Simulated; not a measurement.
Species: W XXXIX. Configuration: [Kr]. All-electron calculation, Dirac Kohn-Sham, Wu-Cohen GGA, spin-unpolarised, spherical densities, point nucleus. Program: a radial shooting solver on a logarithmic mesh with Libxc functionals.

Spin-orbit splittings of the eigenvalues, e(l+1/2) - e(l-1/2), with zeta = 2 splitting/(2l+1) and mean radii in bohr:

shell,occ.,splitting (eV),zeta (eV),<r> j=l-1/2,<r> j=l+1/2
2p,6,1354,902.7,0.06361,0.07155
3p,6,301.2,200.8,0.1881,0.2021
3d,10,66.09,26.44,0.1764,0.1806
4p,6,94.32,62.88,0.4007,0.4215
4d,0,20.34,8.135,0.4103,0.4162

The run behind this needed 0.15 s (wall time) on one thread (processor not recorded).
